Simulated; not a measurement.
Reaction (formal exchange of groups at a B–H bond): `OBF` + `O=CO[SiH2][SiH3]` → `OB(F)[SiH2][SiH3]` + `O=CO`

Program: an electronic-structure code. Geometries: PBE0-D4/def2-TZVP. ΔE: electronic, gas phase. CBS: MP2 limit from def2 TZ/QZ plus the TZ coupled-cluster correction, frozen cores. This one scheme is used for every species. DFT in def2-TZVPP. One conformer a species, not always the lowest.

`OBF`:

```xyz
5

O     0.394   -0.762   -0.522
B    -0.367    0.128    0.139
F     0.188    1.207    0.690
H     1.328   -0.528   -0.541
H    -1.542   -0.044    0.235
```

`O=CO[SiH2][SiH3]`:

Cartesian coordinates in Å:
```
O 0.343 -1.881 -0.543
C 0.569 -1.842 0.636
O 0.148 -0.883 1.445
Si -0.788 0.374 0.756
Si 0.228 1.258 -1.158
H 1.155 -2.600 1.174
H -0.863 1.342 1.876
H -2.144 -0.164 0.481
H -0.283 0.601 -2.385
H 1.700 1.080 -1.053
H -0.067 2.716 -1.230
```

`OB(F)[SiH2][SiH3]`:

```xyz
11

O     0.413    1.015    2.301
B     0.747    0.007    1.472
F     1.000   -1.200    1.991
Si    0.806    0.286   -0.536
Si   -1.233   -0.398   -1.465
H     0.387    0.754    3.230
H     1.899   -0.529   -1.136
H     1.036    1.719   -0.867
H    -2.348    0.407   -0.897
H    -1.480   -1.832   -1.150
H    -1.228   -0.229   -2.943
```

`O=CO`:

Z-matrix (Å, degrees):
```
C
O 1 1.194
O 1 1.335 2 125.1
H 1 1.099 2 125.1 3 -180.0
H 3 0.969 1 107.3 2 0.0
```

CCSD(T)/CBS gives +1.00 eV.

(1) Another level gave +0.98 eV. Which?
A. PBE-D4/def2-TZVPP
B. PBE0/def2-TZVPP
C. CCSD(T)/def2-TZVPP
D. SCS-MP2/def2-TZVPP

Largest T1 diagnostic among the species: 0.016.

Results:

(1) C. CCSD(T)/def2-TZVPP 0.98, PBE-D4 0.76, SCS-MP2/def2-TZVPP 1.07, PBE0 0.80 eV.

In def2-TZVPP, CCSD(T) changes the Hartree–Fock value by −0.17 eV (the triples alone add −0.02 eV) and MP2 changes it by −0.10 eV. The D4 term adds +0.04 eV with B3LYP and +0.02 eV with PBE0; it sums over pairs of atoms, weighted by their polarisabilities, and B3LYP, whose exchange is more repulsive, gets the larger term. From PBE to PBE0 (25 % exact exchange), in def2-TZVPP and without D4, ΔE moves by +0.07 eV.

B3LYP here is the variant with VWN-RPA as its local correlation; programs differ in this.

CCSD(T)/CBS has its own doubt, a few kJ/mol and more with outer-core shells, so smaller differences from it don't rank the levels.

Wall times of runs on species here (5 to 11 atoms): PBE-D4/def2-TZVPP single point (4 runs), 1.4 to 2.6 s each; PBE0-D4/def2-TZVPP single point (4 runs), 1.6 to 3.3 s each; PBE0-D4/def2-TZVP relaxation (4 runs), 11 to 89 s each; PBE0-D4/def2-TZVP vibrational analysis (3 runs), 33 s to 2.7 min each; CCSD(T)/def2-TZVPP single point (4 runs), 9.5 s to 3 min each. They ran on 2 to 4 threads of various AMD EPYC, Arm Neoverse and Intel Xeon processors (where recorded). Some hosts were shared, and the program was a development build.
